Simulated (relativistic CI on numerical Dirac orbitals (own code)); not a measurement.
**Calculated levels, Cf⁹⁰⁺**

These numbers are calculated, not measured: Dirac-Coulomb-Breit CI, orbitals from a KLI potential per configuration, a model potential for QED, unscaled Slater integrals (own radial code, finite nucleus).

Configurations in the expansion (outside the closed core 1s2): 2s2.2p4, 2s.2p5, 2p6, 2s2.2p3.3s, 2s2.2p3.3p, 2s2.2p3.3d, 2p5.3s, 2p5.3p, 2p5.3d, 2s.2p4.3s, 2s.2p4.3p, 2s.2p4.3d, 2s2.2p3.4s, 2s2.2p3.4p, 2s2.2p3.4d, 2s2.2p3.4f, 2s2.2p2.3s2, 2s2.2p2.3s.3p, 2s2.2p3.5s, 2s2.2p2.3s.3d, 2s2.2p3.5p, 2s2.2p2.3p2, 2s2.2p3.5d, 2s2.2p3.5f, 2s2.2p3.5g, 2s2.2p2.3p.3d, 2s.2p4.4s, 2s.2p3.3s2, 2s2.2p2.3d2, 2s.2p4.4p, 2s.2p4.4d, 2s.2p4.4f, 2s.2p3.3s.3p, 2s.2p3.3s.3d, 2s.2p3.3p2, 2s.2p3.3p.3d. Levels of other configurations are missing.

| No. | Configuration | Term | J | E (eV) | % | Next component (%) | Landé g | jj configuration (%) |
| --- | --- | --- | --- | --- | --- | --- | --- | --- |
| 41 | 2s.2p4.3s | 3S | 1 | 21086.3 | 66 | 20 5P | 1.940 | 2s 2p3/2^2 3s (100) |
| 42 | 2s.2p4.3s | 1P | 1 | 21098.7 | 36 | 34 3D | 0.937 | 2s 2p3/2^2 3s (100) |
| 43 | 2s.2p4.3s | 3P | 2 | 21112.7 | 59 | 20 1D | 1.326 | 2s 2p3/2^2 3s (100) |
| 44 | 2s.2p4.3p | 3D° | 3 | 21121.8 | 41 | 23 5D° | 1.272 | 2s 2p3/2^2 3p1/2 (100) |
| 45 | 2s.2p4.3p | 5P° | 2 | 21124.7 | 29 | 26 3P° | 1.532 | 2s 2p3/2^2 3p1/2 (100) |
| 46 | 2s.2p4.3s | 1S | 0 | 21149.2 | 66 | 34 3P |  | 2s 2p3/2^2 3s (99) |
| 47 | 2s.2p4.3p | 3P° | 1 | 21284.6 | 50 | 24 1P° | 1.274 | 2s 2p3/2^2 3p1/2 (100) |
| 48 | 2s.2p4.3p | 3P° | 1 | 21287.5 | 33 | 21 3D° | 1.271 | 2s 2p3/2^2 3p1/2 (100) |
| 49 | 2s.2p4.3p | 3D° | 2 | 21288.3 | 31 | 25 3F° | 1.013 | 2s 2p3/2^2 3p1/2 (100) |
| 50 | 2s.2p4.3p | 3P° | 0 | 21288.3 | 77 | 19 5D° |  | 2s 2p3/2^2 3p1/2 (100) |
| 51 | 2s2.2p3.4s | 3P° | 2 | 21851.4 | 50 | 23 5S° | 1.450 | 2p3/2 4s (100) |
| 52 | 2s2.2p3.4s | 1P° | 1 | 21856.3 | 33 | 28 3D° | 1.096 | 2p3/2 4s (100) |
| 53 | 2s2.2p3.4p | 3D | 2 | 21931.0 | 26 | 22 1D | 1.118 | 2p3/2 4p1/2 (100) |
| 54 | 2s2.2p3.4p | 3P | 1 | 21931.6 | 33 | 19 5P | 1.427 | 2p3/2 4p1/2 (100) |
| 55 | 2s2.2p3.3p | 5P | 3 | 22115.7 | 55 | 23 3F | 1.353 | 2p1/2 2p3/2^2 3p3/2 (100) |
| 56 | 2s2.2p3.3p | 3P | 0 | 22117.2 | 100 |  |  | 2p1/2 2p3/2^2 3p3/2 (100) |
| 57 | 2s2.2p3.3p | 3P | 2 | 22119.1 | 40 | 30 3D | 1.400 | 2p1/2 2p3/2^2 3p3/2 (100) |
| 58 | 2s2.2p3.3p | 1P | 1 | 22132.2 | 55 | 25 3D | 0.911 | 2p1/2 2p3/2^2 3p3/2 (100) |
| 59 | 2s2.2p3.3p | 3F | 4 | 22133.6 | 100 |  | 1.195 | 2p1/2 2p3/2^2 3p3/2 (100) |
| 60 | 2s2.2p3.3p | 3D | 3 | 22135.3 | 72 | 25 1F | 1.183 | 2p1/2 2p3/2^2 3p3/2 (100) |
| 61 | 2s2.2p3.3p | 3P | 1 | 22198.5 | 79 | 9 1P | 1.442 | 2p1/2 2p3/2^2 3p3/2 (100) |
| 62 | 2s2.2p3.3p | 1D | 2 | 22208.3 | 51 | 31 3P | 1.104 | 2p1/2 2p3/2^2 3p3/2 (100) |
| 63 | 2s2.2p3.3p | 3D | 2 | 22244.9 | 43 | 37 1D | 1.116 | 2p1/2 2p3/2^2 3p3/2 (100) |
| 64 | 2s2.2p3.3p | 3P | 1 | 22245.1 | 52 | 27 3S | 1.486 | 2p1/2 2p3/2^2 3p3/2 (100) |
| 65 | 2s2.2p3.3d | 3F° | 2 | 22298.8 | 41 | 35 5D° | 1.022 | 2p1/2 2p3/2^2 3d3/2 (100) |
| 66 | 2s2.2p3.3d | 5D° | 1 | 22298.8 | 48 | 37 3D° | 1.027 | 2p1/2 2p3/2^2 3d3/2 (100) |
| 67 | 2s2.2p3.3d | 5D° | 0 | 22301.8 | 55 | 25 3P° |  | 2p1/2 2p3/2^2 3d3/2 (100) |
| 68 | 2s2.2p3.3d | 3G° | 3 | 22301.9 | 43 | 27 3D° | 1.034 | 2p1/2 2p3/2^2 3d3/2 (100) |
| 69 | 2s2.2p3.3d | 3G° | 4 | 22311.1 | 50 | 39 1G° | 0.996 | 2p1/2 2p3/2^2 3d3/2 (100) |
| 70 | 2s2.2p3.3d | 3F° | 3 | 22332.0 | 39 | 28 1F° | 1.094 | 2p1/2 2p3/2^2 3d3/2 (100) |

Energies count from the lowest computed level; ° marks odd parity. Filled j subshells are mostly left out of the jj labels.

The mean weight of the leading LS term, summed over parents, in these 30 levels is 52 %, and that of the leading jj configuration (from the same eigenvectors) 100 %, so jj coupling describes them better and the LS labels are nominal.

At this charge energies of transitions that change n are usually good to better than 1 %, and those within a shell (Δn = 0) to a few per cent.

LS names give the leading component of a level, which can be under half, so a name can repeat, a term be missing and a line seem to break the LS rules.

The calculation behind this took 3.4 s of wall time on one thread (processor not recorded).
